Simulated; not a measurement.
The numbers below are computed, except where a source is named.
All-electron atom: neutral copernicium in [Rn] 5f14 6d10 7s2 (a chosen configuration; the ground configuration is not known). Level of theory: scalar-relativistic Kohn-Sham, PW91, spin-unpolarised, spherical densities, finite nucleus; Fermi nuclear charge, rms radius 6.07 fm (estimated from 0.836 A^(1/3) + 0.57 fm) (a radial shooting solver on a logarithmic mesh with Libxc functionals). Some entries of the table are withheld. Estimate them.

| orbital | occ. | eigenvalue (hartree) | <r^2> (bohr^2) |
|---|---|---|---|
| 1s | 2 | -7061.699 | 0.0001407 |
| 2s | 2 | -1437.333 | 0.002044 |
| 2p | 6 | -1080.082 | 0.002130 |
| 3s | 2 | -384.9514 | 0.01331 |
| 3p | 6 | (1) | 0.01600 |
| 3d | 10 | -231.7113 | 0.01369 |
| 4s | 2 | -109.6977 | 0.05948 |
| 4p | 6 | -78.86311 | 0.07542 |
| 4d | 10 | -56.82379 | 0.08139 |
| 4f | 14 | -36.36012 | 0.07360 |
| 5s | 2 | -28.26144 | 0.2295 |
| 5p | 6 | -18.00697 | 0.3087 |
| 5d | 10 | (2) | 0.3968 |
| 6s | 2 | -4.98778 | 0.9573 |
| 5f | 14 | -2.66852 | (3) |
| 6p | 6 | (4) | 1.524 |
| 7s | 2 | (5) | 6.891 |
| 6d | 10 | -0.29955 | (6) |

Answer. 
(1) 3p eigenvalue (hartree): -289.6472
(2) 5d eigenvalue (hartree): -9.99284
(3) 5f <r^2> (bohr^2): 0.5852
(4) 6p eigenvalue (hartree): -2.24981
(5) 7s eigenvalue (hartree): -0.34314
(6) 6d <r^2> (bohr^2): 3.612

The calculation behind this took 0.26 s on one thread (processor not recorded).
